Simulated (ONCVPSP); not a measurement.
**Pseudopotentials across the periodic table**

Generated with ld1.x 7.5 (TM, RRKJ, ultrasoft, PAW), atompaw 4.2 or ONCVPSP 4.0.1. The cutoff is in Ry: for ld1.x and atompaw files where the sum of valence levels is converged to 10 mRy in a Bessel basis, for ONCV files where the hardest occupied wave has 1 mHa per electron of residual kinetic energy. The error is the largest all-electron minus pseudo excitation energy over each file’s own test configurations (ionisations up to +4, promotions, holes and added fractions of an electron), all of which were solved. The labels leave out finer settings (local radius, basis sizes, second energies), which also bear on the numbers. Spin-polarised tests are not counted. The rows are a selection from randomly drawn settings: files with unsolved tests, undetermined cutoffs or missed reference levels are left out.

A true bound ghost makes a file unfit for plane-wave use even where its test errors are small: the radial tests pick states by their node count and pass the ghost by.

| element | potential | cutoff (Ry) | largest error (meV) | bound ghosts |
| --- | --- | --- | --- | --- |
| Kr | ONCV, LDA (Perdew-Wang 92), scalar-relativistic, rc 1.45/1.50 (sp), local smoothed, core correction yes, reference 4s2 4p5.5, qcut 4.5/4.3, projectors 3/2 | 68 | +20 | none |
| Nb | ONCV, PBE, fully relativistic, rc 1.80/1.45/2.65 (spd), local smoothed, core correction yes, reference 4s2 4p6 4d4, qcut 5.3/6.5/6.5, projectors 2/2/2 | 40 | +7.3 | none |
| Sn | ONCV, PBE, non-relativistic, rc 1.35/1.25/1.20 (spd), local smoothed, core correction no, reference 4s2 4p6 4d10 5s2 5p2, qcut 11.3/13.5/15.6, projectors 2/2/3 | 123 | +2.7 | none |
| Sn | ONCV, PBE, scalar-relativistic, rc 2.20/2.20/1.65 (spd), local smoothed, core correction yes, reference 4d10 5s2 5p2, qcut 2.6/4/9.8, projectors 2/2/1 | 67 | -41 | none |
| Sn | ONCV, LDA (Perdew-Wang 92), fully relativistic, rc 1.35/1.55/0.95 (spd), local smoothed, core correction no, reference 4s2 4p6 4d10 5s2 5p2, qcut 10.1/8.9/11, projectors 2/2/2 | 98 | +8.5 | s |
| Te | ONCV, PBE, scalar-relativistic, rc 1.35/1.60/1.15 (spd), local smoothed, core correction no, reference 4s2 4p6 4d10 5s2 5p3.5, qcut 8.9/8.9/13.8, projectors 2/2/2 | 109 | -5.8 | none |
| Cs | ONCV, LDA (Perdew-Zunger), scalar-relativistic, rc 2.90/2.60/2.20 (spd), local smoothed, core correction no, reference 5s2 5p6 6s1, qcut 4.4/6.4/3.8, projectors 2/1/3 | 20 | -91 | none |
| U | ONCV, LDA (Perdew-Zunger), scalar-relativistic, rc 2.60/2.60/4.00/1.50 (spdf), local smoothed, core correction no, reference 5f3 6s2 6p6 6d1 7s1 7p1, qcut 5.8/6.3/4.7/12.9, projectors 2/2/3/2 | 108 | -47 | none |

(1) Fill in the row for Mo: ONCV, PBE, fully relativistic, rc 2.00/3.08/2.60 (spd), local smoothed, core correction no, reference 4s2 4p6 4d5 5s0.5 5p0.5, qcut 7.8/6.2/7.3, projectors 2/3/2.

Results:

(1) cutoff 30 Ry, largest error -3.9 meV, bound ghosts: none.

Cost: 9 timed runs behind this took 2.8 to 14 s of wall time each (median 4.3 s), on one thread (processor not recorded).
